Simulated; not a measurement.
Isolated molecules relaxed with PBE0-D4/def2-TZVP; ΔE leaves out vibrations. CBS: MP2 limit from def2 TZ/QZ plus the TZ coupled-cluster correction, frozen cores. This one scheme is used for every species. DFT in def2-TZVPP. HSE06 is defined as in plane-wave codes. One conformer a species, not always the lowest.

`BOC(F)Cl` + fluoromethane → `FCC(F)Cl` + `BO`  (formal exchange of groups at a C–O bond)

`BOC(F)Cl`:

Cartesian coordinates in Å:
```
B -0.532 0.593 -1.149
O -0.362 0.597 0.196
C 0.288 -0.428 0.834
F -0.511 -0.888 1.809
Cl 1.791 0.169 1.560
H -0.109 -0.324 -1.795
H -1.109 1.526 -1.613
H 0.545 -1.246 0.158
```

`CF`:

```xyz
5

C    -0.018   -0.016   -0.056
F     0.397    0.344    1.206
H    -0.910   -0.642    0.027
H     0.781   -0.573   -0.550
H    -0.250    0.886   -0.627
```

`FCC(F)Cl`:

Z-matrix (Å, degrees):
```
C
C 1 1.507
F 1 1.374 2 109.0
H 1 1.093 2 109.7 3 119.4
H 1 1.092 2 109.8 3 -119.4
Cl 2 1.774 1 108.5 3 174.3
F 2 1.355 1 110.3 3 -65.7
H 2 1.091 1 112.4 3 55.5
```

`BO`:

Z-matrix (Å, degrees):
```
B
O 1 1.348
H 1 1.196 2 116.8
H 1 1.202 2 120.7 3 -180.0
H 2 0.961 1 113.5 3 180.0
```

| level | ΔE (kcal/mol) |
| --- | --- |
| revPBE | -7.4 |
| HSE06 | -7.8 |

Task: What does CCSD(T)/CBS give? (Estimate.)

Result: The calculation gave: -8.5 kcal/mol. The listed levels differ from it by 1.1, 0.7 kcal/mol.

Largest T1 diagnostic among the species: 0.014.

Leaving LDA and LC-ωPBE aside and taking each functional with its dispersion term where it has one, the values, not all of them listed here, spread over 1.5 kcal/mol, from PBE-QIDH to BLYP-D4. At CCSD(T), def2-SVP lies +0.8 kcal/mol from the extrapolated value and def2-TZVPP +0.7 kcal/mol.

CCSD(T)/CBS has its own doubt, a few kJ/mol and more with outer-core shells, so smaller differences from it don't rank the levels.

Wall-clock times of runs on species here (5 to 8 atoms): BLYP-D4/def2-TZVPP single point (4 runs), 0.55 to 3.2 s each; PBE0-D4/def2-TZVPP single point (4 runs), 0.55 to 4 s each; CCSD(T)/def2-SVP single point (4 runs), 0.25 to 6 s each; PBE0-D4/def2-TZVP relaxation (4 runs), 3.9 to 54 s each; PBE0-D4/def2-TZVP vibrational analysis (4 runs), 7.5 s to 2.7 min each; CCSD(T)/def2-TZVPP single point (4 runs), 1.5 s to 2.7 min each. They ran on 2 threads of Arm Neoverse V1 (where recorded). Some hosts were shared with other jobs. The program was a development build.
